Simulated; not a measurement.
Results of a calculation; reference values are marked as such.
Er38+, 30 electrons, occupied as [Ar] 3d10 4s2. Level of theory: scalar-relativistic Kohn-Sham, PBEsol, spin-polarised, spherical densities, finite nucleus; Fermi nuclear charge, rms radius 5.2516 fm (a radial shooting solver on a logarithmic mesh with Libxc functionals).

Unscreened Slater integrals over Kohn-Sham orbitals (eV). They are taken over the spin-up orbitals. Empty in this configuration: 4p.

\begin{tabular}{lr}
integral & value \\ \hline
F0(4s,4s) & 54.848 \\
F0(4s,3d) & 68.837 \\
G2(4s,3d) & 6.5604 \\
F0(4s,3p) & 67.630 \\
G1(4s,3p) & 6.8998 \\
F0(4s,3s) & 67.485 \\
G0(4s,3s) & 5.2450 \\
F0(4s,4p) & 54.260 \\
G1(4s,4p) & 36.644 \\
F0(3d,3d) & 124.34 \\
F2(3d,3d) & 63.497 \\
F4(3d,3d) & 40.883 \\
F0(3d,3p) & 116.16 \\
F2(3d,3p) & 55.980 \\
G1(3d,3p) & 61.272 \\
G3(3d,3p) & 40.457 \\
F0(3d,3s) & 115.49 \\
G2(3d,3s) & 47.174 \\
F0(3d,4p) & 68.009 \\
F2(3d,4p) & 19.781 \\
G1(3d,4p) & 6.4583 \\
G3(3d,4p) & 6.5380 \\
F0(3p,3p) & 111.34 \\
F2(3p,3p) & 55.929 \\
F0(3p,3s) & 110.65 \\
G1(3p,3s) & 72.334 \\
F0(3p,4p) & 66.813 \\
F2(3p,4p) & 21.139 \\
G0(3p,4p) & 5.7326 \\
G2(3p,4p) & 6.9306 \\
F0(3s,3s) & 110.20 \\
F0(3s,4p) & 66.593 \\
G1(3s,4p) & 6.0432 \\
F0(4p,4p) & 53.722 \\
F2(4p,4p) & 27.959 \\
\end{tabular}

Timing: the calculation behind this needed 0.18 s of wall time on one thread (processor not recorded).
